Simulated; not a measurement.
Consider the atomization: `C[CH]([SiH3])[SnH3]` → 2 C• + 10 H• + Si• + Sn•.

Computed with an electronic-structure code on PBE0-D4/def2-TZVP structures; ΔE is electronic, products minus reactants. CCSD(T)/CBS adds triple-zeta CCSD(T) − MP2 to the extrapolated MP2 energy (def2 sets, frozen cores). This one scheme is used for every species, atoms too. DFT in def2-TZVPP. B3LYP here is the variant with VWN-RPA as its local correlation; programs differ in this. Open shells (•) are unrestricted, without spin–orbit coupling. Spin–orbit coupling would lower the free atoms: a little for C, Si; strongly for Sn. def2 core potentials past Kr. Bonds to Sn are less sure, by a few kJ/mol each and by 10 to 20 or more in all where they break to atoms, as the def2 sets lack core-valence functions.

`C[CH]([SiH3])[SnH3]`:

Cartesian coordinates in Å:
```
C -1.577 0.112 0.384
C -0.061 0.324 0.416
Si 0.543 1.374 -1.007
Sn 0.977 -1.569 0.479
H -2.114 1.066 0.410
H -1.929 -0.482 1.233
H -1.891 -0.407 -0.526
H 0.230 0.830 1.344
H -0.143 2.698 -1.026
H 0.257 0.691 -2.300
H 2.011 1.600 -0.909
H 2.654 -1.343 0.710
H 0.708 -2.412 -0.984
H 0.336 -2.483 1.775
```

CCSD(T)/CBS gives +46.33 eV.

Task: Another level gave +45.57 eV. Which?
A. PBE0/def2-TZVPP
B. PBE/def2-TZVPP
C. HF/def2-TZVPP
D. B3LYP-D4/def2-TZVPP

Result: A. PBE0 45.57, B3LYP-D4 46.05, HF/def2-TZVPP 34.69, PBE 45.70 eV.

Largest T1 diagnostic among the species: 0.012.

From PBE to PBE0 (25 % exact exchange), in def2-TZVPP and without D4, ΔE moves by −0.14 eV: exact exchange takes away binding that semilocal exchange gives to molecules. In def2-TZVPP, CCSD(T) changes the Hartree–Fock value by +10.64 eV (the triples alone add +0.48 eV) and MP2 changes it by +10.27 eV; breaking electron pairs costs correlation energy, which Hartree–Fock lacks. The D4 term adds +0.54 eV with B3LYP and +0.28 eV with PBE0; it sums over pairs of atoms, weighted by their polarisabilities, and B3LYP, whose exchange is more repulsive, gets the larger term.

For atomizations the MP2-based limit and the directly extrapolated one differ by several kJ/mol either way, and by 10 to 25 for some Ge, Se and Sn compounds, so smaller differences from it don't rank the levels.

Wall-clock times of runs on species here (14 atoms): PBE0-D4/def2-TZVPP single point, 3 s; B3LYP-D4/def2-TZVPP single point, 3.6 s; CCSD(T)/def2-TZVPP single point, 4.2 s; PBE0-D4/def2-TZVP relaxation, 27 s. They ran on one NVIDIA H100 GPU, with 2 threads of AMD EPYC 7R13. The hosts and some GPUs were shared, so the times are rough. The program was a development build.
